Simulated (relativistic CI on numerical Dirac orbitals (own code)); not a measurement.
**Inner-shell lines of Bi⁶⁹⁺**

Computed by Dirac-Coulomb-Breit CI, orbitals from a KLI potential per configuration, model QED, valence Slater integrals scaled by 0.9 (own radial code, finite nucleus).

Configuration list (outside the closed core 2s2 2p6): 1s²3s²3p², 1s3s²3p³, 1s3s²3p²4p, 1s3s3p⁴, 1s²3s3p³, 1s3s3p³4p. Levels of other configurations are missing.

The table holds the strongest lines. The upper levels have an inner-shell vacancy. Auger decay, open to those above the ionisation limit, is not computed, and radiative decays to configurations outside the model are missing too. Absolute energies can be off by a few tenths of a per cent, and at this charge the scaling can make term splittings too narrow, so close lines can change order. LS names give the leading component, which can be well under half, for lower levels too. Brackets number the levels in order of energy.

| λ (Å) | Upper | Lower | A (s⁻¹) | gA (s⁻¹) |
| --- | --- | --- | --- | --- |
| 0.141157 | 1s3s²3p³ ³P°2 [16] | 1s²3s²3p² ¹D2 [3] | 2.89e+15 | 1.44e+16 |
| 0.141141 | 1s3s²3p³ ³P°2 [16] | 1s²3s²3p² ³P1 [2] | 2.92e+15 | 1.46e+16 |
| 0.141135 | 1s3s²3p³ ¹P°1 [17] | 1s²3s²3p² ¹D2 [3] | 4.99e+15 | 1.50e+16 |
| 0.141135 | 1s3s²3p³ ⁵S°2 [18] | 1s²3s²3p² ³P2 [6] | 2.82e+15 | 1.41e+16 |
| 0.141124 | 1s3s²3p³ ³D°3 [19] | 1s²3s²3p² ³P2 [6] | 3.90e+15 | 2.73e+16 |
| 0.141118 | 1s3s²3p³ ³S°1 [20] | 1s²3s²3p² ³P2 [6] | 4.01e+15 | 1.20e+16 |
| 0.140171 | 1s3s3p⁴ ⁵P3 [24] | 1s²3s3p³ ³P°2 [4] | 2.20e+15 | 1.54e+16 |
| 0.140139 | 1s3s²3p³ ¹P°1 [17] | 1s²3s²3p² ³P0 [1] | 7.99e+15 | 2.40e+16 |
| 0.140138 | 1s3s²3p³ ⁵S°2 [18] | 1s²3s²3p² ¹D2 [3] | 2.28e+15 | 1.14e+16 |
| 0.14013 | 1s3s3p⁴ ³D1 [27] | 1s²3s3p³ ³D°1 [5] | 1.03e+16 | 3.09e+16 |
| 0.140128 | 1s3s²3p³ ³D°3 [19] | 1s²3s²3p² ¹D2 [3] | 2.07e+15 | 1.45e+16 |
| 0.14012 | 1s3s3p⁴ ³P2 [25] | 1s²3s3p³ ³P°2 [4] | 1.06e+16 | 5.32e+16 |
| 0.140115 | 1s3s3p⁴ ³P2 [28] | 1s²3s3p³ ³D°1 [5] | 2.27e+15 | 1.13e+16 |
| 0.140106 | 1s3s²3p³ ³S°1 [20] | 1s²3s²3p² ³P1 [2] | 9.94e+15 | 2.98e+16 |
| 0.140093 | 1s3s3p⁴ ³S1 [26] | 1s²3s3p³ ³P°2 [4] | 5.07e+15 | 1.52e+16 |
| 0.140089 | 1s3s²3p³ ³P°1 [21] | 1s²3s²3p² ¹D2 [3] | 5.02e+15 | 1.51e+16 |
| 0.140087 | 1s3s²3p³ ¹D°2 [22] | 1s²3s²3p² ¹D2 [3] | 8.67e+15 | 4.33e+16 |
| 0.140072 | 1s3s²3p³ ¹D°2 [22] | 1s²3s²3p² ³P1 [2] | 2.18e+15 | 1.09e+16 |
| 0.140065 | 1s3s²3p³ ³P°2 [30] | 1s²3s²3p² ³P2 [6] | 6.14e+15 | 3.07e+16 |
| 0.140044 | 1s3s²3p³ ¹P°1 [31] | 1s²3s²3p² ³P2 [6] | 9.91e+15 | 2.97e+16 |
| 0.134881 | 1s3s3p³4p ³D3 [54] | 1s²3s3p³ ³P°2 [4] | 1.42e+15 | 9.93e+15 |
| 0.134834 | 1s3s²3p²4p ³D°3 [48] | 1s²3s²3p² ¹D2 [3] | 1.41e+15 | 9.88e+15 |
| 0.134774 | 1s3s²3p²4p ³D°3 [90] | 1s²3s²3p² ³P2 [6] | 1.43e+15 | 1.00e+16 |
| 0.134492 | 1s3s3p³4p ³P2 [77] | 1s²3s3p³ ³P°2 [4] | 1.65e+15 | 8.25e+15 |
| 0.134486 | 1s3s3p³4p ⁵P3 [78] | 1s²3s3p³ ³P°2 [4] | 1.49e+15 | 1.04e+16 |
| 0.134478 | 1s3s3p³4p ³P1 [79] | 1s²3s3p³ ³P°2 [4] | 3.01e+15 | 9.03e+15 |
| 0.134474 | 1s3s3p³4p ³P2 [84] | 1s²3s3p³ ³D°1 [5] | 1.49e+15 | 7.46e+15 |
| 0.134466 | 1s3s²3p²4p ³D°1 [45] | 1s²3s²3p² ³P0 [1] | 3.19e+15 | 9.56e+15 |
| 0.134456 | 1s3s3p³4p ⁵P3 [80] | 1s²3s3p³ ³P°2 [4] | 1.20e+15 | 8.39e+15 |
| 0.134454 | 1s3s3p³4p ³P1 [87] | 1s²3s3p³ ³D°1 [5] | 2.48e+15 | 7.45e+15 |
| 0.13443 | 1s3s²3p²4p ³P°2 [67] | 1s²3s²3p² ³P1 [2] | 2.45e+15 | 1.23e+16 |
| 0.13442 | 1s3s²3p²4p ³D°1 [70] | 1s²3s²3p² ³P1 [2] | 2.78e+15 | 8.34e+15 |
| 0.134414 | 1s3s²3p²4p ³F°3 [72] | 1s²3s²3p² ¹D2 [3] | 1.94e+15 | 1.36e+16 |
| 0.134384 | 1s3s²3p²4p ³P°2 [121] | 1s²3s²3p² ³P2 [6] | 2.98e+15 | 1.49e+16 |
| 0.134379 | 1s3s²3p²4p ³D°3 [123] | 1s²3s²3p² ³P2 [6] | 2.32e+15 | 1.62e+16 |

Time and hardware: the run behind this needed 0.48 s of wall time on one thread (processor not recorded).
